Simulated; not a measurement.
`CO[SiH](O)S` and `CO[SiH](O)[GaH2]` differ in one atom or group.

PBE0-D4/def2-TZVP geometries, multiplicity 1. Each molecule was computed in one conformer, which needn't be the lowest.

Scalar relativity is left out up to krypton.

```tsv
property	`CO[SiH](O)S`
HOMO energy (PBE0/def2-TZVPP) / eV	-7.63
HOMO–LUMO gap (ωB97M-V/def2-TZVPP) / eV	12.12
HOMO–LUMO gap (PBE0/def2-TZVPP) / eV	8.12
HOMO–LUMO gap (B3LYP/def2-TZVPP) / eV	7.57
HOMO–LUMO gap (PBE/def2-TZVPP) / eV	5.90
size of the dipole moment (B3LYP/def2-TZVPP) / D	2.11
```

What does the change do to each property? (Estimate.)

Computed: 
```json
{"property": "HOMO energy (PBE0/def2-TZVPP) / eV", "`CO[SiH](O)[GaH2]`": "-7.16", "shift": "0.47"}
{"property": "HOMO–LUMO gap (ωB97M-V/def2-TZVPP) / eV", "`CO[SiH](O)[GaH2]`": "8.93", "shift": "-3.19"}
{"property": "HOMO–LUMO gap (PBE0/def2-TZVPP) / eV", "`CO[SiH](O)[GaH2]`": "5.15", "shift": "-2.97"}
{"property": "HOMO–LUMO gap (B3LYP/def2-TZVPP) / eV", "`CO[SiH](O)[GaH2]`": "4.70", "shift": "-2.87"}
{"property": "HOMO–LUMO gap (PBE/def2-TZVPP) / eV", "`CO[SiH](O)[GaH2]`": "3.18", "shift": "-2.72"}
{"property": "size of the dipole moment (B3LYP/def2-TZVPP) / D", "`CO[SiH](O)[GaH2]`": "1.27", "shift": "-0.84"}
```

With PBE0 the HOMO rises by 0.47 eV and the LUMO falls by 2.49 eV, so the gap narrows by about 2.96 eV. PBE moves the HOMO by 0.37 eV and ωB97M-V by 0.64 eV. Dipoles are sizes alone; their direction can turn.

B3LYP here is the variant with VWN-RPA as its local correlation; programs differ in this.

Positive LUMOs are unbound, so they and the gaps depend on the basis.

Wall-clock times of runs on species here (11 to 12 atoms): PBE0-D4/def2-TZVPP single point (2 runs), 3.6 to 9.5 s each on 2 to 4 threads, plus one NVIDIA H100 GPU for one of the runs; PBE0-D4/def2-TZVP vibrational analysis, 1.9 min on one NVIDIA H100 GPU, with 2 threads. They ran on AMD EPYC 7R13 or Arm Neoverse V1. The hosts and some GPUs were shared, and the program was a development build.
